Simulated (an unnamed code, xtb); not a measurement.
**C4H6F2O2: 9 structures ranked**

9 gas-phase structures of C4H6F2O2, from a drawn sample of its isomers (lower ones may exist). Each was relaxed with GFN2-xTB; where two conformers were screened, the lower at r2SCAN-D4/def2-SVP is listed:

A. `CC1(O)[C@@H](F)O[C@@H]1F`, a singlet
B. `FC(F)C1OCCO1`, a singlet
C. `CCC(F)(F)C(=O)O`, a singlet
D. `CC(=O)OCC(F)F`, a singlet
E. `FC1(F)COCCO1`, a singlet
F. `FC[C@@H]1OC[C@H](F)O1`, a singlet
G. `CO[C@@]1(F)O[C@]1(C)F`, a singlet
H. `FC[C@@H]1CO[C@@H](F)O1`, a singlet
I. `C[C@@H]1OCC(F)(F)O1`, a singlet

Estimate their order in r2SCAN-D4/def2-SVP energy at these geometries, lowest first.

Calculated order at r2SCAN-D4/def2-SVP: C (0.000), D (0.289), I (0.532), E (0.852), H (1.063), A (1.354), F (1.420), B (1.426), G (1.687) eV. Less than 1 kcal/mol parts F and B, so the order within that pair means little.

Energies above the lowest of each column, in eV; the last columns are at B3LYP-D3(BJ)/def2-SVP geometries and were run for some of them only (a dash: not run or not comparable):

```json
{"structure": "C", "GFN2-xTB": "0.421", "HF/STO-3G": "1.436", "r2SCAN-D4/def2-SVP": "0.000", "B3LYP-D3(BJ)/def2-SVP": "0.000", "CCSD(T)/def2-SVP + ΔMP2/def2-TZVPP": "0.000"}
{"structure": "D", "GFN2-xTB": "0.314", "HF/STO-3G": "1.340", "r2SCAN-D4/def2-SVP": "0.289", "B3LYP-D3(BJ)/def2-SVP": "0.237", "CCSD(T)/def2-SVP + ΔMP2/def2-TZVPP": "0.240"}
{"structure": "I", "GFN2-xTB": "0.000", "HF/STO-3G": "0.000", "r2SCAN-D4/def2-SVP": "0.532", "B3LYP-D3(BJ)/def2-SVP": "0.561", "CCSD(T)/def2-SVP + ΔMP2/def2-TZVPP": "–"}
{"structure": "E", "GFN2-xTB": "0.336", "HF/STO-3G": "0.406", "r2SCAN-D4/def2-SVP": "0.852", "B3LYP-D3(BJ)/def2-SVP": "0.854", "CCSD(T)/def2-SVP + ΔMP2/def2-TZVPP": "–"}
{"structure": "H", "GFN2-xTB": "0.145", "HF/STO-3G": "0.543", "r2SCAN-D4/def2-SVP": "1.063", "B3LYP-D3(BJ)/def2-SVP": "–", "CCSD(T)/def2-SVP + ΔMP2/def2-TZVPP": "–"}
{"structure": "A", "GFN2-xTB": "0.968", "HF/STO-3G": "1.498", "r2SCAN-D4/def2-SVP": "1.354", "B3LYP-D3(BJ)/def2-SVP": "–", "CCSD(T)/def2-SVP + ΔMP2/def2-TZVPP": "–"}
{"structure": "F", "GFN2-xTB": "0.417", "HF/STO-3G": "0.746", "r2SCAN-D4/def2-SVP": "1.420", "B3LYP-D3(BJ)/def2-SVP": "–", "CCSD(T)/def2-SVP + ΔMP2/def2-TZVPP": "–"}
{"structure": "B", "GFN2-xTB": "0.685", "HF/STO-3G": "0.700", "r2SCAN-D4/def2-SVP": "1.426", "B3LYP-D3(BJ)/def2-SVP": "–", "CCSD(T)/def2-SVP + ΔMP2/def2-TZVPP": "–"}
{"structure": "G", "GFN2-xTB": "0.964", "HF/STO-3G": "1.865", "r2SCAN-D4/def2-SVP": "1.687", "B3LYP-D3(BJ)/def2-SVP": "–", "CCSD(T)/def2-SVP + ΔMP2/def2-TZVPP": "–"}
```

CCSD(T)/def2-SVP + ΔMP2/def2-TZVPP puts C lowest of those it was run on; GFN2-xTB picks I, HF/STO-3G picks I. Some further structures that were screened fall inside this span and aren't listed. Flexible structures stand in one conformer each, not always the lowest. D keeps a small imaginary mode. Frequencies (GFN2-xTB) were run for C, D alone. ΔMP2 is the change of the MP2 energy from the smaller to the larger basis.

Over these structures GFN2-xTB departs from r2SCAN-D4/def2-SVP by 0.337 eV on average once a common shift is removed. The r2SCAN-D4/def2-SVP energy: about 1.7 s on a shared host (unnamed code).

Hardware for the timed runs behind this: 4 threads of Arm Neoverse V2. The machines were shared with other jobs. The unnamed code was a development build.
